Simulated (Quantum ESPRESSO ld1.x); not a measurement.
Fr, 87 electrons, occupied as [Rn] 7s1 (the NIST ground configuration). Calculated with ld1.x of Quantum ESPRESSO 7.5: scalar-relativistic Kohn-Sham, LDA (Slater exchange, Perdew-Wang correlation), spin-polarised, spherical densities, point nucleus; open shells are filled with parallel spins first.

Normalised radial functions P(r) = r R(r), r in bohr:

r,6s down,6p down,7s down
0.001315,0.0596,0.0022,0.0169
0.001825,0.0726,0.0038,0.0206
0.002534,0.0863,0.0064,0.0245
0.003518,0.0990,0.0107,0.0281
0.004883,0.1077,0.0178,0.0305
0.006779,0.1071,0.0291,0.0304
0.009411,0.0905,0.0460,0.0257
0.01306,0.0506,0.0696,0.0144
0.01814,-0.0154,0.0981,-0.0044
0.02517,-0.0968,0.1234,-0.0275
0.03495,-0.1587,0.1275,-0.0450
0.0489,-0.1423,0.0827,-0.0403
0.06789,-0.0090,-0.0220,-0.0025
0.09424,0.1765,-0.1446,0.0501
0.1308,0.2177,-0.1696,0.0616
0.1816,-0.0245,-0.0053,-0.0073
0.2521,-0.3104,0.2216,-0.0881
0.35,-0.1713,0.1938,-0.0470
0.4858,0.3248,-0.1541,0.0938
0.6744,0.4427,-0.3917,0.1196
0.9362,-0.1434,-0.1198,-0.0569
1.3,-0.7877,0.4423,-0.2157
1.804,-0.8524,0.7639,-0.1266
2.525,-0.4769,0.6511,0.1685
3.505,-0.1512,0.3437,0.4182
4.865,-0.0250,0.1129,0.4730
6.754,-0.0018,0.0214,0.3540
9.375,0.0000,0.0020,0.1743
13.01,0.0000,0.0001,0.0508
18.07,0.0000,0.0000,0.0077

6s down: eigenvalue -28.642 eV, 5 radial nodes at r = 0.0170, 0.0690, 0.177, 0.394, 0.880 bohr, <r> = 1.76 bohr, 90 % of the charge inside 2.52 bohr. 6p down: eigenvalue -12.256 eV, 4 radial nodes at r = 0.0641, 0.183, 0.428, 1.01 bohr, <r> = 2.25 bohr, 90 % of the charge inside 3.31 bohr. 7s down (empty): eigenvalue -2.039 eV, 6 radial nodes at r = 0.0170, 0.0690, 0.177, 0.393, 0.860, 2.11 bohr, <r> = 5.45 bohr, 90 % of the charge inside 8.16 bohr.

The run behind this took 1.9 s (wall time) on one thread (processor not recorded).
